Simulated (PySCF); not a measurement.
# Substituent chemical shifts

Parent skeleton `[O:1]=[C:2]=[C:3]([CH:4]=[O:5])[S:6][SiH3:7]`; one hydrogen on atom 7 is replaced by X. Hydrogens on one atom are averaged.

- structure optimised with GFN2-xTB
- PBE0/pcSseg-1 with gauge-including orbitals
- program: PySCF 2.14
- no relativistic terms, gas phase, one computed conformer, equivalent nuclei averaged

Shifts are taken against calculated references (same method and geometry level): 17O (336.08 ppm) vs H2O; 13C (186.93 ppm) and 29Si (349.16 ppm) and 1H (31.72 ppm) against TMS; 33S (503.73 ppm) vs CS2.

Parent (X = H): O1 411.6, C2 199.6, C3 50.3, C4 187.0, O5 561.8, S6 -162.6, Si7 -61.1, H(C4) 9.52, H(Si7) 5.32 ppm. Effects are Δδ = δ(X) − δ(H), positive for deshielding.

Problem. Order these by the shift of H(Si7), most shielded first.
A. X = OCH3
B. X = CH3
C. X = COCH3
D. X = ethynyl

Solution. C (-0.64 ppm), B (-0.09 ppm), D (+0.16 ppm), A (+0.35 ppm).

Problem. Order these by the shift of S6, most shielded first.
A. X = CHO
B. X = CH3
C. X = CH2SiH3
D. X = isopropenyl
E. X = OCH3
F. X = ethynyl

Solution. A (+4.4 ppm), D (+24.9 ppm), F (+31.1 ppm), B (+33.8 ppm), C (+40.9 ppm), E (+47.3 ppm).

Unscaled 17O shifts of doubly bonded oxygen tend to come out too high, by tens of ppm or more. Experimental scales use liquid or dissolved standards, which lie at an offset from isolated H2O (liquid H2O: subtract about 36 ppm).

Time and hardware: 10 timed runs behind this (PBE0/pcSseg-1 NMR shielding; inputs of 11 to 18 atoms) took 21 to 74 s of wall time each (median 55 s), on one thread of Arm Neoverse N1 or Arm Neoverse V1. The hosts were shared with other jobs.
